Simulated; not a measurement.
Charge is removed step by step from the 6p level of Rn+, starting from [Hg] 6p5. Method: non-relativistic Kohn-Sham, LDA (Slater exchange, Perdew-Wang correlation), spin-unpolarised, spherical densities, point nucleus; relativity is left out, which matters for an element this heavy; computed with a radial shooting solver on a logarithmic mesh with Libxc functionals.

removed (e)  E - E(0) (eV)  eigenvalue (eV)  E minus straight line (eV)
0                    0.000          -16.069                       0.000
0.125                2.075          -17.136                      -0.478
0.25                 4.284          -18.214                      -0.823
0.375                6.629          -19.302                      -1.032
0.5                  9.110          -20.402                      -1.104
0.625               11.730          -21.511                      -1.038
0.75                14.489          -22.631                      -0.833
0.875               17.388          -23.760                      -0.487
1                   20.429          -24.898                       0.000

Removing the whole electron costs 20.429 eV by Delta-SCF, against 16.069 eV from minus the eigenvalue at the starting occupation. Slater's transition state (half an electron removed) gives 20.402 eV. Integrating minus the eigenvalue over the occupation (Janak's theorem) gives 20.429 eV. The mean slope of the eigenvalue, de/dn, is 8.83 eV per electron. Ionisation energy of Rn+ in the NIST Atomic Spectra Database: 19.0 eV (theoretical).

Beside tabulated values, note that spin-unpolarised runs miss the spin-polarisation part of the exchange energy of open shells.

Time and hardware: 9 timed runs behind this took 0.14 to 0.21 s of wall time each (median 0.14 s), on one thread (processor not recorded).
